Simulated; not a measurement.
U III, 90 electrons, occupied as [Rn] 5f4.

All-electron calculation, scalar-relativistic Kohn-Sham, LDA (Slater exchange, Perdew-Wang correlation), spin-unpolarised, spherical densities, point nucleus. Program: a radial shooting solver on a logarithmic mesh with Libxc functionals.

Energy parts (eV):
total: -760951.25
kinetic: 895888.19
electron-nucleus: -1926849.22
Hartree: 282470.51
exchange-correlation: -12460.72

Orbitals (lengths in bohr, moments of r in powers of bohr; <r^-3> diverges for s and p1/2):
orbital  occ.  eigenvalue (eV)  <r^-3>
1s          2        -116033.9       -
2s          2        -21703.83       -
2p          6        -18027.49   47500
3s          2        -5485.847       -
3p          6        -4466.006   11520
3d         10        -3583.121    1280
4s          2        -1403.575       -
4p          6        -1070.581    3030
4d         10        -736.3302   306.7
4f         14        -381.7404   68.45
5s          2        -319.1185       -
5p          6        -215.9825   719.0
5d         10        -108.0297   58.77
5f          4         -13.5947   5.067
6s          2         -58.4238       -
6p          6         -34.2799   111.2
6d          0         -13.2025   4.528
7s          0         -14.2934       -

The highest occupied level is 5f at -13.595 eV. The configuration is held as typed, so some empty levels lie below it. For comparison, the ionisation energy in NIST's Atomic Spectra Database is 19.8 eV (measured). In exact Kohn-Sham theory the highest level is minus the ionisation energy, but local and semilocal functionals leave it too shallow, through self-interaction and a potential that decays too fast; potentials with the right tail come closer. The density falls to 0.001 e/bohr^3 at r = 3.84 bohr.

Beside tabulated values, note that spin-unpolarised runs miss the spin-polarisation part of the exchange energy of open shells, and scalar-relativistic runs lack spin-orbit coupling.

The run behind this took 0.22 s of wall time on one thread (processor not recorded).
